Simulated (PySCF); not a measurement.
# Choosing a basis for TDDFT

Compound: C4H5ClOSi.
InChI=1S/C4H5ClOSi/c5-4(3-6)1-2-7/h1-2H,7H3/b2-1+

TDDFT with PBE0 (PySCF), vertical singlets, core orbitals frozen in the response, spherical d and f functions. Geometry: PBE0-D3(BJ)/def2-SVP, one conformer, isolated molecule.

Q: How do the low singlets change with the basis? Take 6-31G*, def2-SVP, 6-31+G*, def2-SVPD, aug-cc-pVDZ and def2-TZVP.

A: 

```tsv
basis	functions	diffuse	S1 (eV)	S2 (eV)	S3 (eV)	S4 (eV)	S5 (eV)	LUMO (eV)	α (au)
6-31G*	116	no	2.58	5.21	5.38	6.01	6.35	-2.10	82.1
def2-SVP	131	no	2.61	5.23	5.31	5.92	6.40	-2.17	85.7
6-31+G*	144	yes	2.56	5.16	5.28	5.43	5.90	-2.34	93.4
def2-SVPD	194	yes	2.58	5.16	5.23	5.76	5.90	-2.39	101.3
aug-cc-pVDZ	214	yes	2.59	5.19	5.19	5.37	5.86	-2.30	102.4
def2-TZVP	259	no	2.63	5.21	5.24	5.93	6.19	-2.24	96.5
```

States are compared by their number. Against the largest diffuse basis here (aug-cc-pVDZ, itself not a converged limit), sets without diffuse functions differ by up to 0.05 eV in S1 and 0.54 eV in S5; the smaller diffuse sets differ by up to 0.03 and 0.04 eV. State by state, the largest deviation of a set without diffuse functions is S1 0.05, S2 0.04, S3 0.19, S4 0.64, S5 0.54 eV. The same number needn't mean the same state in each row. Against aug-cc-pVDZ the polarisability deviates by -20% in 6-31G*, -16% in def2-SVP, -9% in 6-31+G*, -1% in def2-SVPD, -6% in def2-TZVP. A single + in a Pople set puts diffuse functions on heavy atoms only.

Wall time of the runs with 12 atoms in the input: TDDFT PBE0/6-31G*, 9.7 s; TDDFT PBE0/def2-SVP, 11 s; TDDFT PBE0/6-31+G*, 21 s; TDDFT PBE0/aug-cc-pVDZ, 40 s; TDDFT PBE0/def2-SVPD, 49 s; TDDFT PBE0/def2-TZVP, 52 s. They ran on one thread of Arm Neoverse V1 or Intel Xeon 6975P-C. This isn't a like-for-like benchmark. The hosts were shared with other jobs, which can slow a run.
